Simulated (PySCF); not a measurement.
Harmonic spectrum computed at PBE0 in the def2-TZVPD basis family (core potentials from Rb on, PySCF, no spin–orbit coupling):

```csv
ω (cm⁻¹),"IR (km/mol, summed over degenerate members)",degeneracy
103,12.1,2
334,0.0,1
431,44.1,1
```

Q: Which molecule gave it? In each, all ligands are bound to the one heavy central atom.
A. InS₂⁻ (singlet)
B. BiS₂⁻ (singlet)
C. TlS₂⁻ (singlet)
D. AtS₂⁻ (singlet)
E. AuS₂⁻ (triplet)

A: E. It has D∞h symmetry with Au–S 2.193 Å (×2).

Time and hardware: 5 timed runs behind this (inputs of 3 atoms) took 19 to 74 s of wall time each (median 23 s), on 4 threads of Intel Xeon at 2.7 GHz (where recorded). Some hosts were shared with other jobs, which can slow a run.
